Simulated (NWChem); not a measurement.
# BH2OF3; SMILES of its parts B(F)(F)F.O

```xyz
7

B     -0.0034     0.2596     0.0604
F      1.1246     0.2334     0.8084
F     -1.1690     0.2251     0.7474
F      0.0246     1.0205    -1.0391
O      0.0168    -1.3739    -0.5713
H     -0.7467    -1.8211    -0.1780
H      0.8071    -1.7960    -0.2041
```
Atoms are numbered in this order, from 1.

Program: NWChem. Medium grid unless said otherwise, to which SCAN and Minnesota functionals are sensitive. Coordinates come from a PBE0/def2-SVP optimisation. Total energies of different functionals are on different scales.

| level | energy (Ha) | highest occupied level (eV) | orbital gap (eV) | dipole (D) | relative time |
|---|---|---|---|---|---|
| B3LYP/def2-SVP | -400.6956 | -10.14 | 9.97 | 4.70 | 1 |
| PBE/def2-SVP | -400.2875 | -8.24 | 7.55 | 4.62 | 2 |
| CAM-B3LYP/def2-SVP | -400.5906 | -12.04 | 13.16 | 4.73 | 5 |
| PBE0/def2-SVP | -400.2973 | -10.54 | 10.83 | 4.73 | 1 |
| M06-L/def2-SVP | -400.6421 | -8.94 | 8.86 | 4.67 | 1 |
| LRC-wPBEh/def2-SVP | -400.3326 | -12.41 | 14.42 | 4.73 | 4 |
| BLYP/def2-SVP | -400.6358 | -8.12 | 7.33 | 4.60 | 1 |

The last column is a rough cost ratio, cheapest run = 1.
